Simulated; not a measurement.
Values are calculated unless marked as measured or tabulated.
The polonium ion Po14+, 70 electrons, occupied as [Xe] 4f14 5d2. Code: a radial shooting solver on a logarithmic mesh with Libxc functionals. Model: Dirac Kohn-Sham, BLYP, spin-unpolarised, spherical densities, finite nucleus; open shells fill j = l - 1/2 first; Fermi nuclear charge, rms radius 5.5628 fm.

Radial electron density D(r) = 4 pi r^2 rho(r):

```
   r/bohr * D(r) (the largest magnitude, 154, reaches the edge; | marks zero)
 0.001054 |    *
 0.001395 |       *
 0.001845 |           *
 0.002461 |                *
 0.003256 |                      *
 0.004343 |                             *
 0.005747 |                                    *
 0.007604 |                                         *
  0.01014 |                                           *
  0.01342 |                                          *
  0.01775 |                                       *
  0.02368 |                                       *
  0.03133 |                                              *
  0.04146 |                                                      *
  0.05529 |                                                      *
  0.07316 |                                              *
  0.09758 |                                             *
   0.1291 |                                                    *
   0.1708 |                                            *
   0.2278 |                              *
   0.3015 |                                  *
   0.3989 |                                *
    0.532 |                 *
   0.7039 |         *
   0.9314 |     *
    1.242 | *
    1.644 *
    2.192 *
      2.9 *
```

D(r) has 4 maxima, at r = 0.0104, 0.0479, 0.133, 0.340 bohr, and minima at 0.0205, 0.0852, 0.241 bohr, inside which lie 2.04, 11.02, 30.08 electrons.

Run time: the calculation behind this took 0.13 s on one thread (processor not recorded).
